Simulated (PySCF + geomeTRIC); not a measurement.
Computed with BP86-D3(BJ)/def2-SVP in PySCF + geomeTRIC. fastk is a local helper that only speeds up exchange builds. No frequencies were computed at this level; a stability line speaks of the orbitals, not of the geometry.

```python
import json, numpy as np
from pyscf import gto, dft
from fastk import lowrank_exchange
atoms = """
Cd    -0.029117     0.022022     0.030220
F      1.151874    -0.868793    -1.196415
Br    -1.498315     1.130030     1.556277
"""
def scf(charge, spin, dm0=None):
    mol = gto.M(atom=atoms, basis='def2-svp', ecp={'Cd': 'def2-svp'}, charge=charge, spin=spin, verbose=3, max_memory=3780)
    mf = dft.KS(mol, xc='bp86').density_fit(auxbasis="def2-universal-jkfit")
    mf.disp = 'd3bj'
    mf.grids.level = 3
    mf.conv_tol = 1e-8
    mf.max_cycle = 120
    mf.level_shift = 0.25
    mf.kernel(dm0)
    if not mf.converged:
        mf = mf.newton().run(mf.mo_coeff, mf.mo_occ).undo_soscf()
    return mf
mf = scf(0, 0)
from pyscf.geomopt.geometric_solver import kernel as optimize
path = []
done, mol = optimize(mf, maxsteps=120, assert_convergence=False, callback=lambda env: path.append((env["energy"], bool(env["g_scanner"].converged))))
res = dict(converged=bool(done and path[-1][1]), energy=path[-1][0], path=[e for e, c in path], xyz=mol.atom_coords(unit="Angstrom").tolist(), nao=mol.nao)
json.dump(res, open("result.json", "w"))
```

Output:

```
converged SCF energy = -2841.78152914946
Geometry optimization cycle 1
converged SCF energy = -2841.78152915015
cycle 1: E = -2841.78152915  dE = -2841.78  norm(grad) = 0.00971187
Geometry optimization cycle 2
converged SCF energy = -2841.78170433417
cycle 2: E = -2841.78170433  dE = -0.000175184  norm(grad) = 0.00237424
Geometry optimization cycle 3
converged SCF energy = -2841.78171181879
cycle 3: E = -2841.78171182  dE = -7.48462e-06  norm(grad) = 0.000262717
Geometry optimization cycle 4
converged SCF energy = -2841.78171254485
cycle 4: E = -2841.78171254  dE = -7.26064e-07  norm(grad) = 0.0005184
<class 'geometric.internal.Distance'> : 2
<class 'geometric.internal.LinearAngle'> : 2
<class 'geometric.internal.TranslationX'> : 1
<class 'geometric.internal.TranslationY'> : 1
<class 'geometric.internal.TranslationZ'> : 1
<class 'geometric.internal.RotationA'> : 1
<class 'geometric.internal.RotationB'> : 1
<class 'geometric.internal.RotationC'> : 1
Step    0 : Gradient = 5.607e-03/7.906e-03 (rms/max) Energy = -2841.7815291501
Step    1 : Displace = 1.556e-02/2.016e-02 (rms/max) Trust = 1.000e-01 (=) Grad = 1.371e-03/1.759e-03 (rms/max) E (change) = -2841.7817043342 (-1.752e-04) Quality = 0.798
Step    2 : Displace = 2.009e-03/2.816e-03 (rms/max) Trust = 1.414e-01 (+) Grad = 1.517e-04/2.287e-04 (rms/max) E (change) = -2841.7817118188 (-7.485e-06) Quality = 0.956
Step    3 : Displace = 7.359e-04/9.125e-04 (rms/max) Trust = 2.000e-01 (+) Grad = 2.993e-04/3.719e-04 (rms/max) E (change) = -2841.7817125449 (-7.261e-07) Quality = 0.322
Converged! =D
```

Cost: roughly 40 core-seconds.
